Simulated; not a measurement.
Reaction (formal exchange of groups at the Si–O bond): `B[SiH2]OC` + `C#CB[SiH2]C` → `B[SiH2]B[SiH2]C` + `C#COC`

Program: an electronic-structure code. Geometries: PBE0-D4/def2-TZVP. ΔE: electronic, gas phase. CBS: MP2 limit from def2 TZ/QZ plus the TZ coupled-cluster correction, frozen cores. This one scheme is used for every species. DFT in def2-TZVPP. B3LYP here is the variant with VWN-RPA as its local correlation; programs differ in this. Each species was taken in one conformer, which may not be the lowest.

```json
{"level": "PBE-D4", "ΔE (kJ/mol)": "200.9", "difference from CCSD(T)/CBS": "-32.2"}
{"level": "r2SCAN-D4", "ΔE (kJ/mol)": "221.5", "difference from CCSD(T)/CBS": "-11.6"}
{"level": "PBE0-D4", "ΔE (kJ/mol)": "209.4", "difference from CCSD(T)/CBS": "-23.7"}
{"level": "ωB97M-V", "ΔE (kJ/mol)": "229.5", "difference from CCSD(T)/CBS": "-3.6"}
{"level": "B2PLYP", "ΔE (kJ/mol)": "236.6", "difference from CCSD(T)/CBS": "3.5"}
{"level": "PBE", "ΔE (kJ/mol)": "203.2", "difference from CCSD(T)/CBS": "-29.9"}
{"level": "r2SCAN", "ΔE (kJ/mol)": "222.3", "difference from CCSD(T)/CBS": "-10.8"}
{"level": "PBE0", "ΔE (kJ/mol)": "211.7", "difference from CCSD(T)/CBS": "-21.4"}
{"level": "B3LYP", "ΔE (kJ/mol)": "231.0", "difference from CCSD(T)/CBS": "-2.1"}
{"level": "HF/def2-TZVPP", "ΔE (kJ/mol)": "251.2", "difference from CCSD(T)/CBS": "18.1"}
{"level": "MP2/def2-TZVPP", "ΔE (kJ/mol)": "241.1", "difference from CCSD(T)/CBS": "8.0"}
{"level": "SCS-MP2/def2-TZVPP", "ΔE (kJ/mol)": "242.8", "difference from CCSD(T)/CBS": "9.7"}
{"level": "HF/def2-QZVPP", "ΔE (kJ/mol)": "253.0", "difference from CCSD(T)/CBS": "19.9"}
{"level": "MP2/def2-QZVPP", "ΔE (kJ/mol)": "243.8", "difference from CCSD(T)/CBS": "10.7"}
{"level": "MP2/CBS(def2)", "ΔE (kJ/mol)": "244.7", "difference from CCSD(T)/CBS": "11.6"}
{"level": "CCSD/CBS(def2)", "ΔE (kJ/mol)": "236.4", "difference from CCSD(T)/CBS": "3.3"}
{"level": "CCSD(T)/CBS", "ΔE (kJ/mol)": "233.1", "difference from CCSD(T)/CBS": "0"}
```

Largest T1 diagnostic among the species: 0.015.

The D4 term adds −3.6 kJ/mol with B3LYP and −2.3 kJ/mol with PBE0; it sums over pairs of atoms, weighted by their polarisabilities, and B3LYP, whose exchange is more repulsive, gets the larger term. From PBE to PBE0 (25 % exact exchange), in def2-TZVPP and without D4, ΔE moves by +8.5 kJ/mol. In def2-TZVPP, CCSD(T) changes the Hartree–Fock value by −21.6 kJ/mol (the triples alone add −3.3 kJ/mol) and MP2 changes it by −10.1 kJ/mol.

CCSD(T)/CBS has its own doubt, a few kJ/mol and more with outer-core shells, so smaller differences from it don't rank the levels.

Wall-clock times of runs on species here (8 to 15 atoms): PBE-D4/def2-TZVPP single point (4 runs), 2 to 5.5 s each on 2 to 4 threads; r2SCAN-D4/def2-TZVPP single point (4 runs), 3.4 to 8 s each on 2 to 4 threads; wB97M-V/def2-TZVPP single point (4 runs), 7.5 to 14 s each on 2 to 4 threads; MP2/def2-QZVPP single point (3 runs), 19 to 24 s each on 2 to 4 threads; CCSD(T)/def2-QZVPP single point, 71 s on one NVIDIA H100 GPU, with 2 threads; CCSD(T)/def2-TZVPP single point (4 runs), 90 s to 9.3 min each on 2 to 4 threads. They ran on various AMD EPYC and Arm Neoverse processors (where recorded). Some hosts and some GPUs were shared with other jobs. The program was a development build.
